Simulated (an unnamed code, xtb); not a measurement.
## C2H6ClSi+: which of two structures lies lower

We compare X, a singlet given by its coordinates, with Y, `CC[SiH+]Cl`, a singlet. Both are gas-phase species (loosely bound parts included), relaxed with B3LYP-D3(BJ)/def2-SVP; the shapes shown needn't be the lowest conformers.

X (Å):

```xyz
10

C    -1.0689    0.9925    2.2837
C    -0.7757    0.2569    1.1732
Cl    1.4567   -0.9979    3.4394
Si    1.2407    0.6430    2.2825
H    -1.2685    0.5114    3.2496
H    -1.2103    2.0781    2.2273
H    -0.7318   -0.8390    1.2107
H    -0.6728    0.7279    0.1886
H     1.8670    0.5682    0.9504
H     1.3321    1.9343    2.9871
```

Close contacts (Å): C1–C2 1.36, C1–Si4 2.34, C2–Si4 2.33, Cl3–Si4 2.02, C1–H5 1.10, C1–H6 1.10, C2–H7 1.10, C2–H8 1.10, Si4–H9 1.47, Si4–H10 1.47.

Y (Å):

```tsv
atom	x (Å)	y (Å)	z (Å)
C	-1.1363	1.8794	0.4806
C	-1.4364	0.4223	0.8840
Cl	-0.5296	-1.9408	3.0633
Si	-0.8637	-0.0430	2.5637
H	-1.5509	2.6035	1.1980
H	-1.6006	2.0788	-0.4958
H	-0.0566	2.0614	0.3810
H	-2.5316	0.2282	0.9156
H	-1.0370	-0.3237	0.1733
H	-0.6430	0.9192	3.6633
```

Question: Estimate E(Y) − E(X) at the level CCSD(T)/def2-SVP + ΔMP2/def2-TZVPP.

Answer: Calculated at CCSD(T)/def2-SVP + ΔMP2/def2-TZVPP: E(Y) − E(X) = −41.3 kJ/mol, so structure Y lies lower.

The same difference at several levels:

| level | geometry | E(Y) − E(X) (kJ/mol) | departure from the last row (kJ/mol) | job, with rough time for the two |
| --- | --- | --- | --- | --- |
| B3LYP-D3(BJ)/def2-SVP | B3LYP-D3(BJ)/def2-SVP | −50.4 | −9.0 | optimisation, 81 s |
| HF/def2-SVP | B3LYP-D3(BJ)/def2-SVP | −47.1 | −5.8 | part of the CCSD(T) run |
| MP2/def2-SVP | B3LYP-D3(BJ)/def2-SVP | −57.5 | −16.2 | part of the CCSD(T) run |
| CCSD(T)/def2-SVP | B3LYP-D3(BJ)/def2-SVP | −51.9 | −10.6 | single point |
| CCSD(T)/def2-SVP + ΔMP2/def2-TZVPP | B3LYP-D3(BJ)/def2-SVP | −41.3 |  | single point, 19 s |

None of the levels shown reverses the order. The largest departure from CCSD(T)/def2-SVP + ΔMP2/def2-TZVPP is that of MP2/def2-SVP, 16.2 kJ/mol. Levels run at GFN2-xTB geometries aren't shown. The last row adds to CCSD(T) the change of the MP2 difference between the two basis sets, here +10.6 kJ/mol.

With harmonic frequencies from B3LYP-D3(BJ)/def2-SVP (ideal gas, rigid rotor, one conformer each, 298.15 K, 1 atm): on the last row, ΔE + ΔZPE = −35.0 kJ/mol. A mode under 50 cm⁻¹ makes harmonic enthalpies and free energies unreliable, so none is given.

The correlated steps freeze 12 core orbitals. Codes used: unnamed code; the last row on 2 threads of Arm Neoverse V1 on a shared host.

Cost: 12 timed runs behind this (inputs of 10 atoms), on 2 threads of Arm Neoverse V1. The machines were shared with other jobs. The unnamed code was a development build.
